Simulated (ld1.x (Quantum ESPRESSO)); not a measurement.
# Scattering properties, ultrasoft potential for Pu

Pu (Z = 94), ultrasoft, made with ld1.x (Quantum ESPRESSO) 7.5 (PBEsol, non-relativistic). Core [Rn], reference 5f5 6d0 7s0 7p0 (charge +3). Waves: 7s (bound, empty): rcut 3.00, rcutus 4.00 bohr; 7s channel at -1.1 Ry: rcut 3.00, rcutus 4.00 bohr; 7p (bound, empty): rcut 2.95, rcutus 3.25 bohr; 7p channel at 2.1 Ry: rcut 2.95, rcutus 3.25 bohr; 6d (bound, empty): rcut 2.05, rcutus 2.50 bohr; 6d channel at -1.4 Ry: rcut 2.05, rcutus 2.50 bohr; 5f (bound): rcut 0.85, rcutus 0.95 bohr; 5f channel at 1.05 Ry: rcut 0.85, rcutus 0.95 bohr. Local part: all-electron potential smoothed inside 1.30 bohr (lloc = -1). Core correction: Bessel-smoothed model core inside 0.60 bohr. Augmentation charge: built from norm-conserving waves at rcut, not smoothed further.

The phase is arctan(r·u′/u) with u = r·R(r), unwrapped; energies in Ry, scanned from -5 to 5 Ry. A pole is an energy at which the radial function vanishes at the test radius. The pseudo phase is shifted by a multiple of π to meet the all-electron one at the reference energy, and phase errors are pseudo minus all-electron; the curves can meet again beyond the range given. Levels narrower than the energy grid can be missing from the lists of poles. n/a: not evaluated, since a narrow level or a reset projector energy made the automatic matching unsafe.

Problem. For each channel, where are the poles, and over which energies does the pseudopotential scatter like the atom?

Solution.

```tsv
channel	radius (bohr)	reference energy (Ry)	poles, all-electron	poles, pseudo	unbroken range about the reference energy with phases within 0.05 rad	phase error 1 Ry above the reference energy (rad)
s	4.37	-1.43	-4.40, -0.93, 2.48	-0.93, 3.97	-4.4 to 1.7	+0.001
p	4.37	-1.15	-0.38, 3.17	-1.49, -0.32, 3.18	n/a	n/a
d	4.37	-1.75	-1.68, 0.80, 4.61	-1.68, 0.73, 1.27, 4.96	below 1.0	+0.000
f	4.37	-2.56	0.02, 2.78	0.02, 2.78	the whole range	-0.000
```

Note: ghost states, extra bound levels that the all-electron valence spectrum of the same l lacks: p at -218.7 eV, p at -16.2 eV (s not tested). A true bound ghost makes a file unfit for plane-wave use. Its overlap operator is not positive definite in a basis up to 400 Ry (lowest eigenvalue s -1.42), so the file is unfit for use: the generalised eigenproblem breaks down once the basis is large enough, and its test numbers describe a broken file.

Phases in the p channel:

```tsv
E (Ry)	all-electron	pseudo
-5.00	1.448	1.449
-4.74	1.443	1.444
-4.48	1.438	1.438
-4.22	1.431	1.432
-3.96	1.423	1.425
-3.70	1.412	1.416
-3.44	1.386	1.406
-3.18	-1.731	1.393
-2.92	-1.755	1.377
-2.66	-1.778	1.355
-2.40	-1.807	1.325
-2.14	-1.850	1.277
-1.88	-1.925	1.190
-1.62	-2.090	0.943
-1.36	-2.688	-2.602
-1.10	-4.091	-4.090
-0.84	-4.511	-4.503
-0.58	-4.651	-4.639
-0.32	-4.726	-4.712
-0.06	-4.782	-4.764
0.20	-4.836	-4.812
0.46	-4.904	-4.865
0.72	-5.016	-4.940
0.98	-5.290	-5.081
1.24	-6.371	-5.501
1.50	-7.356	-6.855
1.76	-7.603	-7.472
2.02	-7.703	-7.647
2.28	-7.758	-7.728
2.54	-7.795	-7.777
2.80	-7.822	-7.812
3.06	-7.845	-7.841
3.32	-7.865	-7.868
3.58	-7.885	-7.898
3.84	-7.905	-7.939
4.10	-7.927	-8.014
4.36	-7.956	-8.297
4.62	-7.995	-10.457
4.88	-8.060	-10.828
```

The phases are scanned on a grid, which can step over a narrow ghost, so a range of agreement may be shorter than given.

Time and hardware: the calculation behind this needed 1.1 s on one thread (processor not recorded).
